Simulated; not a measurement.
Values are calculated unless marked as measured or tabulated.
Effect of the nuclear size on neutral rutherfordium, [Rn] 5f14 6d2 7s2. Level of theory: Dirac Kohn-Sham, PBE, spin-unpolarised, spherical densities, finite nucleus; open shells are shared between the two j in proportion to 2j + 1; Fermi nuclear charge, rms radius 5.95 fm (a radial shooting solver on a logarithmic mesh with Libxc functionals). The rms radius is varied about that value; shifts are against it.

rms radius (fm)  total energy shift (eV)  density at nucleus (e/bohr^3)  1s1/2 shift (meV)  2s1/2 shift (meV)  6s1/2 shift (meV)  6p1/2 shift (meV)  7s1/2 shift (meV)  7p1/2 (empty) shift (meV)  6d5/2 shift (meV)
5.3579                              -226                      1.863e+07             -83600             -16200              -61.1              -3.08              -4.40                      0.777               2.34
5.3996                              -210                      1.852e+07             -77800             -15000              -56.9              -2.87              -4.10                      0.723               2.18
5.9532                                 0                      1.719e+07              0.000              0.000              0.000              0.000              0.000                      0.000              0.000
6.1794                              87.3                      1.671e+07              32300               6240               23.6               1.20               1.70                     -0.300             -0.904
7.4236                               580                      1.451e+07             215000              41400                157               8.07               11.3                      -1.99              -6.02

Slopes of the eigenvalues against <r^2> in GHz/fm^2, as finite differences over the two radii next to the reference (eigenvalue slopes, not the field-shift constants of lines): 1s1/2 2950000, 2s1/2 570000, 6s1/2 2160, 6p1/2 109, 7s1/2 155, 7p1/2 (empty) -27.4, 6d5/2 -82.5.

Run times: 5 timed runs behind this needed 0.24 s of wall time each, on one thread of Arm Neoverse V2. The hosts were shared with other jobs, which can slow a run.
